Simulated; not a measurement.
Starting geometry of a relaxation: LiO4, start arrangement: square pyramid, atoms in the order O-O-Li-O-O.

```xyz
5

O      1.1071     0.0000    -0.2223
O      0.0000     1.1071    -0.2223
Li    -1.1071     0.0000    -0.2223
O      0.0000    -1.1071    -0.2223
O      0.0000     0.0000     0.8893
```
Charge 0, spin multiplicity 2.

The numbers are results of B3LYP (VWN5)-D3(BJ)/def2-TZVP, unrestricted, not measurements.

After 32 energy evaluations the energy has fallen by 9.64 eV and the atoms rearrange to a network that is planar, 6 bonds (1 Li with 4 neighbours, 4 O with 2 neighbours). Against the start: No longer counted as bonds: O1–O4 (1.57 → 3.60 Å), O1–O5 (1.57 → 3.82 Å), O2–O5 (1.57 → 3.60 Å). The end point (C2v): minimum.

Final geometry:
```xyz
5

O      0.9443     0.8403    -1.4441
O      0.4561     1.7256    -0.7055
Li    -0.0223    -0.0403     0.0339
O     -0.4380    -1.7190     0.6768
O     -0.9401    -0.8066     1.4391
```

<S²> is 1.77 against 0.75 for a pure state, so the energy is that of a mixture of spin states. The multiplicity was held at 2; other spin states were not compared, and one may lie lower. Bonds are judged by distance (1.2 times the sum of covalent radii, 1.32 for bridging hydrogen, 1.5 where pieces are held stiffly; atoms across a flat four-ring of two O, N, S or halogen bridges, and doubly bridged s-block atoms, are not joined).
